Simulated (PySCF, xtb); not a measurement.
Be(OMe)(SiH3) (CH₆BeOSi), SMILES [O]([Be][SiH3])C. The values are those of a single conformer.

Harmonic wavenumbers (cm⁻¹) from xtb 6.7.1 with GFN2-xTB at its own minimum, in rising order: 8, 102, 102, 253, 253, 342, 388, 388, 861, 883, 884, 989, 1156, 1156, 1407, 1487, 1487, 1499, 2156, 2156, 2179, 2926, 2926, 2947.

**Question.** What does ωB97X-D3(BJ)/def2-SVP in PySCF give at its own minimum? (The exact figures need the calculation; the answer reports its results.)

**Answer.** 7, 68, 68, 232, 232, 359, 519, 519, 900, 960, 960, 1051, 1197, 1197, 1473, 1486, 1486, 1567, 2221, 2221, 2222, 3037, 3128, 3128. Paired by order, the mean absolute difference is 64 cm⁻¹ and the zero-point energies are 41.4 and 43.2 kcal/mol.
